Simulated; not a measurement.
The livermorium ion Lv39+, configuration [Xe] 4f14 5d(3/2: 3, 5/2: 6) (not the ground configuration).

Method: Dirac Kohn-Sham, BLYP, spin-unpolarised, spherical densities, finite nucleus; Fermi nuclear charge, rms radius 6.12 fm (estimated from 0.836 A^(1/3) + 0.57 fm); computed with a radial shooting solver on a logarithmic mesh with Libxc functionals.

Energy parts (eV):
| part | energy |
|---|---|
| total | -1401789.74 |
| kinetic | 2099643.82 |
| electron-nucleus | -3869671.34 |
| Hartree | 387374.44 |
| exchange-correlation | -19136.67 |

Orbitals (lengths in bohr, moments of r in powers of bohr; <r^-3> diverges for s and p1/2; r(max) is where P^2 peaks):
orbital  occ.  eigenvalue (eV)  <1/r>       <r>    r(max)  <r^-3>
1s1/2       2        -212288.4  204.4  0.009154  0.004763       -
2s1/2       2        -44944.80  55.60   0.03748   0.03223       -
2p1/2       2        -44019.63  57.03   0.02864   0.02032       -
2p3/2       4        -30698.00  30.00   0.04280   0.03314   85140
3s1/2       2        -13086.12  19.24   0.09996   0.09348       -
3p1/2       2        -12595.38  19.48   0.09185   0.08443       -
3p3/2       4        -9347.676  12.31    0.1170    0.1091   23630
3d3/2       4        -8542.913  12.20   0.09949   0.08214    4291
3d5/2       6        -8014.884  11.23    0.1062   0.08801    2759
4s1/2       2        -4683.690  8.174    0.2137    0.2069       -
4p1/2       2        -4435.035  8.158    0.2084    0.2006       -
4p3/2       4        -3485.258  5.728    0.2530    0.2448    7173
4d3/2       4        -3091.261  5.567    0.2434    0.2305    1290
4d5/2       6        -2942.922  5.217    0.2548    0.2414   798.1
4f5/2       6        -2432.052  5.021    0.2326    0.1953   221.9
4f7/2       8        -2387.156  4.891    0.2378    0.1999   199.6
5s1/2       2        -2102.579  3.921    0.4086    0.4044       -
5p1/2       2        -1985.347  3.855    0.4108    0.4051       -
5p3/2       4        -1673.924  2.955    0.4812    0.4787    2439
5d3/2       3        -1495.178  2.812    0.4908    0.4847   424.3
5d5/2       6        -1446.959  2.682    0.5078    0.5027   263.6

The highest occupied level is 5d5/2 at -1447.0 eV. The electron density at the nucleus is 5.05e+07 e/bohr^3. The density falls to 0.001 e/bohr^3 at r = 1.24 bohr. Summed over all electrons, <r^2> = 6.699 bohr^2, which gives a Langevin (diamagnetic) susceptibility term of -5.31 x 10^-6 cm^3/mol.

Time and hardware: the calculation behind this took 0.12 s (wall time) on one thread (processor not recorded).
